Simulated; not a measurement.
Gas-phase electronic energies from the program, PBE0-D4/def2-TZVP geometries. CCSD(T)/CBS adds triple-zeta CCSD(T) − MP2 to the extrapolated MP2 energy (def2 sets, frozen cores). DFT in def2-TZVPP. def2 core potentials past Kr. For Ge, Te outer-core shells are correlated without core-valence functions, which leaves a few kJ/mol of doubt a bond. Scalar relativity is left out up to krypton. One conformer a species, not always the lowest.

`[CH3][Zn][Te][GeH2][F]` + `N=C[SiH3]` → `[F][GeH2]/[N]=C/[SiH3]` + `[CH3][Zn][TeH]`  (ligand exchange at a Ge–Te bond)

```
             level  ΔE (kJ/mol)
           ωB97M-V         74.8
               PBE         70.5
            r2SCAN         73.8
     HF/def2-TZVPP         64.8
    MP2/def2-TZVPP         71.0
CCSD(T)/def2-TZVPP         67.9
SCS-MP2/def2-QZVPP         69.5
      HF/CBS(def2)         63.9
```

Task: What does CCSD(T)/CBS give? (Best estimate.)

Result: the program gave: +73.8 kJ/mol. The listed levels differ from it by 1.0, -3.3, 0.0, -9.0, -2.8, -5.9, -4.3, -9.9 kJ/mol.

Largest T1 diagnostic among the species: 0.013.

The D4 term adds +4.2 kJ/mol with B3LYP and +2.2 kJ/mol with PBE0; it sums over pairs of atoms, weighted by their polarisabilities, and B3LYP, whose exchange is more repulsive, gets the larger term. In def2-TZVPP, CCSD(T) changes the Hartree–Fock value by +3.1 kJ/mol (the triples alone add +1.0 kJ/mol) and MP2 changes it by +6.2 kJ/mol. From PBE to PBE0 (25 % exact exchange), in def2-TZVPP and without D4, ΔE moves by +3.8 kJ/mol.

B3LYP here is the variant with VWN-RPA as its local correlation; programs differ in this.

CCSD(T)/CBS has its own doubt, a few kJ/mol and more with outer-core shells, so smaller differences from it don't rank the levels.

Wall-clock times of runs on species here (7 to 11 atoms): PBE0-D4/def2-TZVPP single point (4 runs), 1.8 to 4.7 s each on 2 to 4 threads, plus one NVIDIA H100 GPU for one of the runs; CCSD(T)/def2-TZVPP single point (2 runs), 20 s to 6.5 min each on 2 to 4 threads. They ran on various AMD EPYC and Arm Neoverse processors. The hosts and some GPUs were shared with other jobs. The program was a development build.
